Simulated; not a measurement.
Compare A (`C[C@H]1B[C@@H]1F`) with its isomer B (`C=C(F)BC`).

Computed with an electronic-structure code on PBE0-D4/def2-TZVP structures; ΔE is electronic, products minus reactants. CBS: MP2 limit from def2 TZ/QZ plus the TZ coupled-cluster correction, frozen cores. Functionals use def2-TZVPP. B3LYP here is the variant with VWN-RPA as its local correlation; programs differ in this. One conformer a species, not always the lowest.

A:

```xyz
11

C     1.169    0.359   -0.804
C    -0.042   -0.320   -0.226
B    -0.494   -0.961    1.088
C    -1.048    0.388    0.650
F    -2.335    0.635    0.228
H     1.936   -0.369   -1.079
H     1.607    1.042   -0.072
H     0.916    0.940   -1.693
H    -0.523   -1.029   -0.923
H    -0.569   -1.961    1.716
H    -0.617    1.275    1.116
```

B:

Z-matrix (Å, degrees):
```
C
B 1 1.554
H 1 1.097 2 109.2
H 1 1.091 2 116.6 3 -123.4
H 1 1.097 2 109.0 3 113.5
C 2 1.549 1 123.6 3 124.0
H 2 1.198 1 119.3 3 -56.1
F 6 1.354 2 116.3 1 179.6
C 6 1.332 2 126.2 1 -0.5
H 9 1.081 6 119.5 2 0.1
H 9 1.084 6 121.9 2 -179.9
```

(1) Which isomer does CCSD(T)/CBS put lower? Give the gap. (Estimate.)

(2) Give E(B) − E(A) in kcal/mol with B2PLYP, MP2/def2-TZVPP, CCSD/def2-TZVPP, B3LYP-D4, CCSD(T)/def2-TZVPP, HF/def2-TZVPP, PBE0-D4. (Best estimate.)

Largest T1 diagnostic: 0.012.

Answers

(1) Computed: B, by 32.7 kcal/mol.

(2) The calculation gave: B2PLYP -33.7, MP2/def2-TZVPP -31.2, CCSD/def2-TZVPP -32.9, B3LYP-D4 -34.2, CCSD(T)/def2-TZVPP -33.3, HF/def2-TZVPP -36.4, PBE0-D4 -28.9. None reverses the order clearly.

In def2-TZVPP, CCSD(T) changes the Hartree–Fock value by +3.1 kcal/mol (the triples alone add −0.4 kcal/mol) and MP2 changes it by +5.1 kcal/mol. From PBE to PBE0 (25 % exact exchange), in def2-TZVPP and without D4, E(B) − E(A) moves by +1.0 kcal/mol.

Wall-clock times of runs on species here (11 atoms): PBE0-D4/def2-TZVPP single point (2 runs), 1.1 to 3.1 s each; B3LYP-D4/def2-TZVPP single point (2 runs), 1.9 to 4.5 s each; PBE0-D4/def2-TZVP relaxation (2 runs), 9 to 35 s each; PBE0-D4/def2-TZVP vibrational analysis, 59 s; CCSD(T)/def2-TZVPP single point (2 runs), 29 s to 2.2 min each. They ran on 4 threads of Arm Neoverse V1 or Intel Xeon 6975P-C. The hosts were shared, and the program was a development build.
